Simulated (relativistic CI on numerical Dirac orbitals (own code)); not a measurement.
## Slater and spin-orbit integrals, No XCIII

Computed by Dirac-Coulomb-Breit CI, orbitals from a KLI potential per configuration, model QED (radiative potential, 1s self-energy scaled to tabulated hydrogen-like ionisation energies), unscaled Slater integrals (own radial code, finite nucleus).

Slater integrals F^k, G^k are unscaled and averaged over j, outside the closed core 1s2; ζ comes from projecting the Hamiltonian with its Breit term on Σ l·s of the shell.

- 2s²2p⁵3s: ζ(2p) = 3.5524e+07, G^1(2p,3s) = 237740 cm⁻¹; <r>(2p) = 0.04483, <r^2>(2p) = 0.002509, <r>(3s) = 0.1159, <r^2>(3s) = 0.01552 (bohr units).
- 2s²2p⁵3p: ζ(2p) = 3.5528e+07, F^2(2p,3p) = 594090, G^0(2p,3p) = 261030, G^2(2p,3p) = 266170, ζ(3p) = 1.0053e+07 cm⁻¹; <r>(2p) = 0.04484, <r^2>(2p) = 0.00251, <r>(3p) = 0.1181, <r^2>(3p) = 0.01633 (bohr units).
- 2s²2p⁵3d: ζ(2p) = 3.5558e+07, F^2(2p,3d) = 713700, G^1(2p,3d) = 653670, G^3(2p,3d) = 376680, ζ(3d) = 1.2307e+06 cm⁻¹; <r>(2p) = 0.04484, <r^2>(2p) = 0.00251, <r>(3d) = 0.1069, <r^2>(3d) = 0.01317 (bohr units).

Averages of the first 10 configurations, taken without configuration mixing, which lowers the lowest level and can move excited configurations by several eV; other configurations of the list can lie among them:

| Configuration | Parity | States | Average energy above the lowest level (eV) |
| --- | --- | --- | --- |
| 2s²2p⁶ | even | 1 | 2.2 |
| 2s²2p⁵3s | odd | 12 | 17781.0 |
| 2s²2p⁵3p | even | 36 | 19281.2 |
| 2s²2p⁵3d | odd | 60 | 20380.0 |
| 2s2p⁶3s | even | 4 | 23021.2 |
| 2s2p⁶3p | odd | 12 | 24510.0 |
| 2s²2p⁵4s | odd | 12 | 25233.0 |
| 2s2p⁶3d | even | 20 | 25609.8 |
| 2s²2p⁵4p | even | 36 | 25845.8 |
| 2s²2p⁵4d | odd | 60 | 26293.1 |

Time and hardware: the run behind this took 1.4 s of wall time on one thread (processor not recorded).
